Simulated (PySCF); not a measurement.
Someone meant to run PySCF with SCAN/3-21G on C$_{3}$H$_{9}$OSi, charge -1, singlet, geometry from GFN2-xTB (a state made from the parent by changing its charge) (in this run its highest filled SCF level lies above zero, so its values depend strongly on the basis, on diffuse functions most of all).

The PySCF input:
```python
from pyscf import gto, scf, dft

mol = gto.M(
    atom='''
C    -1.12459728    2.79120478   -1.73721729
Si    0.08846910    0.11895006    0.43400282
C     2.91101536   -1.20650003   -1.46417700
C    -2.44438349   -2.46936431   -0.02638668
O     0.64994915    0.87388140    3.18845558
H    -1.50201527    2.19226606   -3.66907212
H    -2.86629186    3.58651541   -0.98522937
H     0.24812372    4.32093020   -1.82137186
H     3.66560243   -2.88402265   -0.54329639
H     2.44780180   -1.72044907   -3.40183655
H     4.43312001    0.17524498   -1.53822461
H    -2.79374334   -2.95646533   -1.99461311
H    -4.23493175   -1.86878072    0.78892993
H    -1.88803374   -4.19363354    0.94771566
''',
    basis='3-21g',
    charge=-1,
    verbose=4,
)

mf = dft.RKS(mol)
mf.xc = 'scan'
mf.kernel()
```

The log (banner, timings and long lists left out):

```
cycle= 29 E= -465.272701896387  delta_E= -1.05  |g|= 3.15  |ddm|= 2.56
  HOMO = -0.0249936252489307  LUMO = -0.0064296740531713  gap/eV = 0.50515
cycle= 30 E= -470.222320405959  delta_E= -4.95  |g|= 2.74  |ddm|= 4.64
  HOMO = -0.0369213165425992  LUMO = -0.0293245373390663  gap/eV = 0.20672
cycle= 31 E= -470.444280666937  delta_E= -0.222  |g|= 2.78  |ddm|= 5.16
  HOMO = -0.0538558993032918  LUMO = -0.0292613684697116  gap/eV = 0.66925
cycle= 32 E= -474.257971184601  delta_E= -3.81  |g|= 2.43  |ddm|= 2.89
  HOMO = -0.054129353863011  LUMO = -0.0474702420083983  gap/eV = 0.18120
cycle= 33 E= -471.307375261751  delta_E= 2.95  |g|= 3.33  |ddm|= 4.38
  HOMO = -0.0610583422974436  LUMO = -0.0520339800040754  gap/eV = 0.24557
cycle= 34 E= -463.654520102403  delta_E= 7.65  |g|= 3.53  |ddm|= 2.92
  HOMO = -0.106930339468574  LUMO = -0.0635892685361892  gap/eV = 1.17937
cycle= 35 E= -463.991742701011  delta_E= -0.337  |g|= 3.51  |ddm|=  3.6
  HOMO = -0.0507161820353117  LUMO = -0.00949753935570175  gap/eV = 1.12162
cycle= 36 E= -464.344385885346  delta_E= -0.353  |g|= 3.41  |ddm|= 0.906
  HOMO = -0.102151080632973  LUMO = -0.100789957390151  gap/eV = 0.03704
cycle= 37 E= -466.096673840525  delta_E= -1.75  |g|= 3.22  |ddm|= 2.56
  HOMO = -0.11124655274103  LUMO = -0.0666025952477405  gap/eV = 1.21482
cycle= 38 E= -464.346847512837  delta_E= 1.75  |g|= 3.34  |ddm|= 2.56
  HOMO = -0.0562453803705325  LUMO = -0.0500784125343112  gap/eV = 0.16781
cycle= 39 E= -454.881876233527  delta_E= 9.46  |g|= 3.38  |ddm|= 5.87
  HOMO = 0.0271182553306968  LUMO = 0.0377839114619691  gap/eV = 0.29023
cycle= 40 E= -468.223943386714  delta_E= -13.3  |g|= 3.22  |ddm|= 5.85
  HOMO = -0.195431288131415  LUMO = -0.164466184863387  gap/eV = 0.84260
cycle= 41 E= -460.364892967142  delta_E= 7.86  |g|= 4.79  |ddm|= 6.62
  HOMO = -0.105944084536869  LUMO = -0.0811192224243986  gap/eV = 0.67552
cycle= 42 E= -465.079941023748  delta_E= -4.72  |g|= 3.59  |ddm|= 4.01
  HOMO = -0.0316751236918207  LUMO = 0.00976704388515515  gap/eV = 1.12770
cycle= 43 E= -458.146917500095  delta_E= 6.93  |g|= 4.64  |ddm|= 5.33
  HOMO = -0.0633807244281184  LUMO = 0.00130712074153383  gap/eV = 1.76025
cycle= 44 E= -462.923520336917  delta_E= -4.78  |g|= 3.25  |ddm|= 4.44
  HOMO = -0.0820179327869051  LUMO = 0.0131727727999307  gap/eV = 2.59027
cycle= 45 E= -458.428870570572  delta_E= 4.49  |g|= 3.93  |ddm|= 7.41
  HOMO = -0.101983463543805  LUMO = 0.0503291401259651  gap/eV = 4.14464
cycle= 46 E= -458.364221970834  delta_E= 0.0646  |g|= 3.94  |ddm|= 0.136
  HOMO = -0.105046909549534  LUMO = 0.0342566613904309  gap/eV = 3.79064
cycle= 47 E= -458.514023496708  delta_E= -0.15  |g|=  3.9  |ddm|= 0.138
  HOMO = -0.0597522147954423  LUMO = -0.00169541398855211  gap/eV = 1.57981
cycle= 48 E= -457.793997987866  delta_E= 0.72  |g|= 4.18  |ddm|= 2.13
  HOMO = 0.0992740057966817  LUMO = 0.162494302289458  gap/eV = 1.72031
cycle= 49 E= -453.124295927969  delta_E= 4.67  |g|= 5.52  |ddm|= 3.54
  HOMO = 0.0524671694224317  LUMO = 0.0829298516994381  gap/eV = 0.82893
cycle= 50 E= -466.800255826667  delta_E= -13.7  |g|=  3.6  |ddm|= 5.62
SCF not converged.
SCF energy = -466.800255826667
```

Q: What went wrong, and how is it mended?

A: Coordinates in bohr were typed where the program reads ångström. The run doesn't converge: `SCF not converged.`. Mend: convert the coordinates to ångström or declare the unit.
```diff
     atom='''
-C    -1.12459728    2.79120478   -1.73721729
-Si    0.08846910    0.11895006    0.43400282
-C     2.91101536   -1.20650003   -1.46417700
-C    -2.44438349   -2.46936431   -0.02638668
-O     0.64994915    0.87388140    3.18845558
-H    -1.50201527    2.19226606   -3.66907212
-H    -2.86629186    3.58651541   -0.98522937
-H     0.24812372    4.32093020   -1.82137186
-H     3.66560243   -2.88402265   -0.54329639
-H     2.44780180   -1.72044907   -3.40183655
-H     4.43312001    0.17524498   -1.53822461
-H    -2.79374334   -2.95646533   -1.99461311
-H    -4.23493175   -1.86878072    0.78892993
-H    -1.88803374   -4.19363354    0.94771566
+C    -0.59511125    1.47704196   -0.91929580
+Si    0.04681583    0.06294566    0.22966440
+C     1.54044299   -0.63845232   -0.77480910
+C    -1.29351204   -1.30673132   -0.01396323
+O     0.34393828    0.46243812    1.68725803
+H    -0.79483225    1.16009724   -1.94158935
+H    -1.51677633    1.89790222   -0.52136093
+H     0.13130142    2.28653779   -0.96382848
+H     1.93975327   -1.52615906   -0.28750007
+H     1.29532093   -0.91042244   -1.80017438
+H     2.34590608    0.09273565   -0.81399341
+H    -1.47838531   -1.56449408   -1.05550380
+H    -2.24102937   -0.98891617    0.41748374
+H    -0.99910443   -2.21917530    0.50150953
 ''',
```
The mended run converges to -481.84563 Eh.
